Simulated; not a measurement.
`CC#[C][GeH2][OH]` → `CC#C[O][GeH3]`  (isomerisation)

Computed with an electronic-structure code on PBE0-D4/def2-TZVP structures; ΔE is electronic, products minus reactants. CCSD(T)/CBS adds triple-zeta CCSD(T) − MP2 to the extrapolated MP2 energy (def2 sets, frozen cores). DFT in def2-TZVPP. For Ge outer-core shells are correlated without core-valence functions, which leaves a few kJ/mol of doubt a bond. Scalar relativity is left out up to krypton. One conformer a species, not always the lowest.

`CC#[C][GeH2][OH]`:

Cartesian coordinates in Å:
```
C 0.161 0.148 2.496
C -0.007 -0.056 1.072
C -0.153 -0.225 -0.116
Ge -0.359 -0.486 -1.980
O 0.106 1.002 -2.838
H -0.078 -0.764 3.048
H 1.192 0.424 2.731
H -0.495 0.944 2.855
H -1.826 -0.710 -2.354
H 0.539 -1.654 -2.422
H 0.920 1.376 -2.492
```

`CC#C[O][GeH3]`:

```xyz
11

C    -0.487   -1.927    1.553
C    -0.215   -0.621    0.977
C     0.008    0.469    0.520
O     0.248    1.651    0.046
Ge    0.490    1.787   -1.750
H    -1.374   -1.901    2.192
H    -0.665   -2.673    0.774
H     0.351   -2.278    2.161
H    -0.798    1.293   -2.418
H     0.740    3.283   -1.947
H     1.700    0.916   -2.109
```

CCSD(T)/CBS gives +28.5 kcal/mol.

Q: Another level gave +24.9 kcal/mol. Which?
A. CCSD(T)/def2-TZVPP
B. PBE0/def2-TZVPP
C. MP2/def2-TZVPP
D. r2SCAN/def2-TZVPP

A: D. r2SCAN 24.9, CCSD(T)/def2-TZVPP 28.4, PBE0 23.8, MP2/def2-TZVPP 29.8 kcal/mol.

Largest T1 diagnostic among the species: 0.012.

In def2-TZVPP, CCSD(T) changes the Hartree–Fock value by +2.3 kcal/mol (the triples alone add +0.1 kcal/mol) and MP2 changes it by +3.7 kcal/mol. From PBE to PBE0 (25 % exact exchange), in def2-TZVPP and without D4, ΔE moves by +1.1 kcal/mol.

CCSD(T)/CBS has its own doubt, a few kJ/mol and more with outer-core shells, so smaller differences from it don't rank the levels.

Wall-clock times of runs on species here (11 atoms): PBE0-D4/def2-TZVPP single point (2 runs), 2.7 to 3.3 s each; PBE0-D4/def2-TZVP relaxation (2 runs), 26 to 30 s each; CCSD(T)/def2-TZVPP single point (2 runs), 3.5 to 4.4 min each. They ran on 4 threads of Arm Neoverse V1 or Arm Neoverse V2. The hosts were shared, so the times are rough. The program was a development build.
